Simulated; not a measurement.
The gradient vanishes at this geometry of [AlI2]+.

```xyz
3

Al     0.0000    -0.0001     0.0000
I     -0.1508     1.8731    -1.4573
I      0.1508    -1.8731     1.4572
```
Charge +1, spin multiplicity 1.

Problem. A frequency calculation with PBE/def2-TZVP with def2 ECPs, unrestricted follows. What does it show?

Solution. Minimum. Vibrational wavenumbers (cm⁻¹): 93, 93, 172, 557. No other multiplicity that converged ends lower. At this point <S²> = 0.00. Spin–orbit coupling is left out, which matters for heavy atoms.
